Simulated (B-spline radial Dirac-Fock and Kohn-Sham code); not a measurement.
## Kohn-Sham estimates against Dirac-Fock for the levels of Es⁵⁺

System: the Es⁵⁺ ion, configuration 1s2 2s2 2p6 3s2 3p6 3d10 4s2 4p6 4d10 4f14 5s2 5p6 5d10 5f8 6s2 6p6.

The density-functional columns are spherical, spin-unpolarised Dirac-Kohn-Sham results without Breit or QED terms: −ε is minus the orbital energy of the initial state and ΔSCF the difference of two total energies. The reference in the last column comes from Dirac-Fock (average of configuration) total-energy differences with a finite nucleus, the Breit interaction including its frequency dependence, and self-energy and vacuum-polarisation corrections. All numbers are from an atomic code on a B-spline grid, in eV; a selection of levels is shown. For the 1s level of heavy atoms much of the gap between ΔSCF and the reference is the Breit and QED part, -956.0 eV here; for other levels the error of the functional can be larger.

| level | PBE −ε | PBE ΔSCF | LDA −ε | LDA ΔSCF | Dirac-Fock |
| --- | --- | --- | --- | --- | --- |
| K | 138653.8 | 139532.8 | 138554.9 | 139430.2 | 138468.8 |
| L1 | 26700.1 | 26871.5 | 26683.2 | 26855.0 | 26869.5 |
| L2 | 25853.0 | 26080.7 | 25844.2 | 26072.0 | 25941.5 |
| L3 | 20304.3 | 20471.6 | 20301.2 | 20468.8 | 20460.2 |
| M1 | 6944.5 | 6997.4 | 6940.0 | 6993.0 | 7067.1 |
| M2 | 6548.6 | 6606.4 | 6546.6 | 6604.5 | 6645.1 |
| M3 | 5245.7 | 5293.7 | 5245.2 | 5293.4 | 5347.8 |
| M4 | 4620.4 | 4678.7 | 4620.7 | 4679.0 | 4697.4 |
| M5 | 4368.1 | 4423.2 | 4368.4 | 4423.6 | 4449.1 |
| N1 | 1891.5 | 1915.6 | 1889.5 | 1913.6 | 1966.8 |
| N2 | 1707.2 | 1731.5 | 1706.3 | 1730.7 | 1771.6 |
| N3 | 1355.1 | 1376.7 | 1354.3 | 1376.0 | 1418.0 |
| N4 | 1063.2 | 1085.3 | 1063.2 | 1085.3 | 1111.2 |
| N5 | 1000.4 | 1021.7 | 1000.3 | 1021.7 | 1048.0 |
| N6 | 615.9 | 638.6 | 616.4 | 639.1 | 642.2 |
| N7 | 598.6 | 620.9 | 599.1 | 621.4 | 625.3 |
| O1 | 483.9 | 497.0 | 484.2 | 497.3 | 516.0 |
| O2 | 408.1 | 420.9 | 408.6 | 421.4 | 434.1 |
| O3 | 317.3 | 329.1 | 317.2 | 329.1 | 344.4 |
| O4 | 205.6 | 216.8 | 205.8 | 217.0 | 221.6 |
| O5 | 192.0 | 203.0 | 192.1 | 203.0 | 208.0 |
| O6,7 | 67.46 | 76.73 | 67.72 | 76.99 | 74.17 |
| P1 | 118.5 | 126.8 | 118.9 | 127.2 | 129.7 |
| P2 | 94.45 | 102.2 | 94.88 | 102.7 | 101.1 |
| P3 | 77.55 | 84.56 | 77.88 | 84.91 | 83.44 |

Question: Order the estimates of the K (1s) level by their distance from the Dirac-Fock value, nearest first.
A. PBE ΔSCF
B. PBE −ε
C. LDA ΔSCF
D. LDA −ε

Answer: D (86.2 eV), B (185.0 eV), C (961.4 eV), A (1064.1 eV).

An eigenvalue near the reference for a deep level is a cancellation of errors: it lacks relaxation, carries self-interaction and omits Breit and QED terms.

Values without a named source are computed, but for edge energies of neutral atoms, which are taken from tables.

One of the runs behind this took 24 s of wall time on one thread of Arm Neoverse N1. The host was shared with other jobs, which can slow a run.
